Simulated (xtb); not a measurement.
CF, charge +1, singlet, from a rough starting geometry (a state made from the parent by changing its charge); GFN2-xTB in xtb.

Input for xtb:
```
$ xtb mol.xyz --gfn 2 --chrg 1 --opt vtight --json

# file mol.xyz
2

C      0.01588804    -0.03285100    -0.60437117
F     -0.05561050     0.00998109     0.53777991
```

Q: What does xtb print? Leave out banner, timings and long lists.

A: 
```
   ID    Z sym.   atoms
    1    6 C      1
    2    9 F      2

           -------------------------------------------------
          |                Calculation Setup                |
           -------------------------------------------------

           -------------------------------------------------
          |                 G F N 2 - x T B                 |
           -------------------------------------------------

          ...................................................
          :                      SETUP                      :
          :.................................................:
          :  # basis functions                   8          :
          :  # atomic orbitals                   8          :
          :  # shells                            4          :
          :  # electrons                        10          :
          :  max. iterations                   250          :
          :  Hamiltonian                  GFN2-xTB          :
          :  restarted?                      false          :
          :  GBSA solvation                  false          :
          :  PC potential                    false          :
          :  electronic temp.          300.0000000     K    :
          :  accuracy                    1.0000000          :
          :  -> integral cutoff          0.2500000E+02      :
          :  -> integral neglect         0.1000000E-07      :
          :  -> SCF convergence          0.1000000E-05 Eh   :
          :  -> wf. convergence          0.1000000E-03 e    :
          :  Broyden damping             0.4000000          :
          :  net charge                          1          :
          :  unpaired electrons                  0          :
          ...................................................

 iter      E             dE          RMSdq      gap      omega  full diag
   1     -6.0356984 -0.603570E+01  0.129E+01    3.94       0.0  T
   2     -6.0454855 -0.978711E-02  0.101E+01    3.42       1.0  T
   3     -6.0972382 -0.517527E-01  0.542E+00    3.44       1.0  T
   4     -6.1050915 -0.785327E-02  0.100E+00    3.46       1.0  T
   5     -6.1074370 -0.234549E-02  0.822E-02    3.45       1.0  T
   6     -6.1074296  0.742074E-05  0.895E-02    3.45       1.0  T
   7     -6.1074418 -0.122856E-04  0.141E-02    3.45       5.0  T
   8     -6.1074423 -0.420432E-06  0.377E-03    3.45      18.8  T
   9     -6.1074423 -0.211847E-07  0.541E-04    3.45     130.7  T
[...]
         :: total energy              -6.053183345812 Eh    ::
 * total energy  :    -6.0531833 Eh     change       -0.1191225E-10 Eh
 * total energy  :    -6.0534426 Eh     change       -0.2592648E-03 Eh
 * total energy  :    -6.0534426 Eh     change       -0.1772387E-08 Eh
   *** GEOMETRY OPTIMIZATION CONVERGED AFTER 3 ITERATIONS ***
         :: total energy              -6.053442612388 Eh    ::
[...]
         2        2.0000           -1.1452724             -31.1644
         3        2.0000           -1.1186862             -30.4410
         4        2.0000           -1.1186862             -30.4410
         5        2.0000           -0.9623929             -26.1880 (HOMO)
         6                         -0.8328564             -22.6632 (LUMO)
         7                         -0.8328564             -22.6632
         8                          0.2139861               5.8229
      -------------------------------------------------------------
                  HL-Gap            0.1295365 Eh            3.5249 eV
             Fermi-level           -0.8976246 Eh          -24.4256 eV

     #   Z          covCN         q      C6AA      α(0)
     1   6 C        0.785     0.455    23.992     8.144
     2   9 F        0.785     0.545     5.779     2.840

 Mol. C6AA /au·bohr⁶  :         52.255433
 Mol. C8AA /au·bohr⁸  :       1292.968936
 Mol. α(0) /au        :         10.983765

Wiberg/Mayer (AO) data.
largest (>0.10) Wiberg bond orders for each atom

 ---------------------------------------------------------------------------
     #   Z sym  total        # sym  WBO       # sym  WBO       # sym  WBO
 ---------------------------------------------------------------------------
     1   6 C    2.270 --     2 F    2.270
     2   9 F    2.270 --     1 C    2.270
 ---------------------------------------------------------------------------

Topologies differ in total number of bonds
Writing topology from bond orders to xtbtopo.mol

molecular dipole:
                 x           y           z       tot (Debye)
 q only:       -0.044      -0.018       0.034
   full:       -0.069      -0.003       0.443       1.140
molecular quadrupole (traceless):
                xx          xy          yy          xz          yz          zz
 q only:       -0.561      -0.003      -0.568      -0.109       0.063       1.129
  q+dip:       -0.053       0.001      -0.060      -0.038      -0.006       0.112
   full:        0.717       0.006       0.716       0.107      -0.094      -1.433

optimized geometry written to: xtbopt.xyz

           -------------------------------------------------
          | TOTAL ENERGY               -6.053442612388 Eh   |
          | GRADIENT NORM               0.000062863723 Eh/α |
          | HOMO-LUMO GAP               3.524867149326 eV   |
           -------------------------------------------------

normal termination of xtb
```
